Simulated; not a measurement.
System: PN, net charge 1, doublet state. 
Structure (B3LYP-D3(BJ)/def2-TZVP minimum search):
```xyz
2

N      0.0000     0.0000    -1.0056
P      0.0000     0.0000     0.4693
```
Charge +1, spin multiplicity 2.

Basis-set convergence of Hartree-Fock and MP2 correlation energies (hartree) with the program. Correlated levels leave the core frozen unless marked. Open shells are spin-unrestricted. Spin-orbit coupling is left out. Non-relativistic.

The UHF reference is spin-contaminated (<S^2> 0.65 over the pure value in the largest basis). The T1 diagnostic of CCSD in the largest basis is 0.091, which is high. Both signs make the MP2 energies less sure than usual.

```csv
basis,functions,E(HF),"E(corr, MP2)"
def2-SVP,32,-394.61167,-0.19352
def2-TZVPP,73,-394.80361,-0.23927
def2-QZVPP,127,-394.81621,-0.25749
```

Extrapolating the two largest sets (X = 3 and 4) as X^-3: E(corr) = (64·(-0.25749) - 27·(-0.23927))/37 = -0.2708 Eh, an estimate of the basis-set limit. The largest set recovers 95.1 % of it, the smallest 71.5 %.
